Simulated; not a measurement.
The numbers below are computed, except where a source is named.
All-electron atom: No in [Rn] 5f14 7s2 (the NIST ground configuration).

Level of theory: non-relativistic Kohn-Sham, BLYP, spin-polarised, spherical densities, point nucleus; relativity is left out, which matters for an element this heavy (a radial shooting solver on a logarithmic mesh with Libxc functionals).

Energy parts (eV):
part                       energy
total                  -892413.02
kinetic                 892278.20
electron-nucleus      -2118515.26
Hartree                 347915.32
exchange-correlation    -14091.28

Orbitals (lengths in bohr, moments of r in powers of bohr; <r^-3> diverges for s and p1/2):
orbital,occ.,eigenvalue (eV),<r^-3>
1s,2,-124466.7,-
2s,2,-22033.77,-
2p,6,-21393.54,38850
3s,2,-5732.052,-
3p,6,-5411.291,8993
3d,10,-4811.531,1656
4s,2,-1514.378,-
4p,6,-1360.734,2443
4d,10,-1072.654,419.1
4f,14,-668.9598,114.3
5s,2,-326.5002,-
5p,6,-263.1020,632.2
5d,10,-150.0612,92.88
6s,2,-40.1416,-
6p,6,-23.3048,83.70
5f,14,-15.4486,14.68
7s,2,-3.2333,-

The highest occupied level is 7s at -3.233 eV. Virial ratio -V/T = 2.00015. The electron density at the nucleus is 7.687e+05 e/bohr^3. The density falls to 0.001 e/bohr^3 at r = 5.35 bohr. Summed over all electrons, <r^2> = 100.8 bohr^2, which gives a Langevin (diamagnetic) susceptibility term of -79.8 x 10^-6 cm^3/mol.

The calculation behind this took 0.36 s (wall time) on one thread (processor not recorded).
